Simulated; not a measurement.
Reactions of C2H6ClNSi (`N=CC([SiH3])Cl`).

Computed with an electronic-structure code on PBE0-D4/def2-TZVP structures; ΔE is electronic, products minus reactants. CBS: MP2 limit from def2 TZ/QZ plus the TZ coupled-cluster correction, frozen cores. This one scheme is used for every species, atoms too. For atomizations the MP2-based limit and the directly extrapolated one differ by several kJ/mol either way, and by 10 to 25 for some Ge, Se and Sn compounds, so smaller differences from it don't rank the levels. DFT in def2-TZVPP. No spin–orbit coupling; open shells (•) take unrestricted orbitals. Spin–orbit coupling would lower the free atoms: a little for C, Cl, Si. Each species was taken in one conformer, which may not be the lowest.

```json
{"reaction": "`N=CC([SiH3])Cl` + `OC(F)(F)F` → `FC(F)(F)O[SiH3]` + `N=CCCl`", "PBE-D4 (eV)": "-0.86", "ωB97M-V (eV)": "-1.00", "CCSD(T)/CBS(def2) (eV)": "-1.00"}
{"reaction": "`N=CC([SiH3])Cl` + `[SiH3]Cl` → `[SiH3][SiH2]Cl` + `N=CCCl`", "PBE-D4 (eV)": "-0.26", "ωB97M-V (eV)": "-0.10", "CCSD(T)/CBS(def2) (eV)": "-0.13"}
{"reaction": "`N=CC([SiH3])Cl` → 2 C• + Cl• + 6 H• + N• + Si•", "PBE-D4 (eV)": "40.99", "ωB97M-V (eV)": "40.25", "CCSD(T)/CBS(def2) (eV)": "40.05"}
{"reaction": "`N=CC([SiH3])Cl` → `CN(C)[Si]Cl`", "PBE-D4 (eV)": "-2.03", "ωB97M-V (eV)": "-2.09", "CCSD(T)/CBS(def2) (eV)": "-1.99"}
{"reaction": "`N=CC([SiH3])Cl` + H–F → `N=CC(F)[SiH3]` + HCl", "PBE-D4 (eV)": "0.33", "ωB97M-V (eV)": "0.30", "CCSD(T)/CBS(def2) (eV)": "0.43"}
{"reaction": "`N=CC([SiH3])Cl` → `N=C([SiH3])CCl`", "PBE-D4 (eV)": "-0.02", "ωB97M-V (eV)": "0.00", "CCSD(T)/CBS(def2) (eV)": "0.00"}
{"reaction": "`N=CC([SiH3])Cl` + H–F → `FC([SiH3])Cl` + `C=N`", "PBE-D4 (eV)": "0.73", "ωB97M-V (eV)": "0.70", "CCSD(T)/CBS(def2) (eV)": "0.84"}
{"reaction": "`N=CC([SiH3])Cl` → `C=CN[SiH2]Cl`", "PBE-D4 (eV)": "-2.25", "ωB97M-V (eV)": "-2.37", "CCSD(T)/CBS(def2) (eV)": "-2.36"}
{"reaction": "`N=CC([SiH3])Cl` + `O[Si]O` → `O[Si]O[SiH3]` + `N=CCCl`", "PBE-D4 (eV)": "-1.00", "ωB97M-V (eV)": "-1.13", "CCSD(T)/CBS(def2) (eV)": "-1.13"}
{"reaction": "`N=CC([SiH3])Cl` + H₂ → `N=CCCl` + SiH₄", "PBE-D4 (eV)": "-0.31", "ωB97M-V (eV)": "-0.36", "CCSD(T)/CBS(def2) (eV)": "-0.34"}
```

Largest T1 diagnostic: 0.015, for `O[Si]O`.

Wall times of runs on species here (2 to 11 atoms): PBE0-D4/def2-TZVPP single point (18 runs), 0.05 to 4 s each; B97M-V/def2-TZVPP single point (17 runs), 0.15 to 11 s each; PBE0-D4/def2-TZVP relaxation (18 runs), 0.15 to 56 s each; PBE0-D4/def2-TZVP vibrational analysis (17 runs), 0.15 s to 3.1 min each. They ran on 2 to 4 threads of various AMD EPYC and Arm Neoverse processors (where recorded). Some hosts were shared, so the times are rough. The program was a development build.
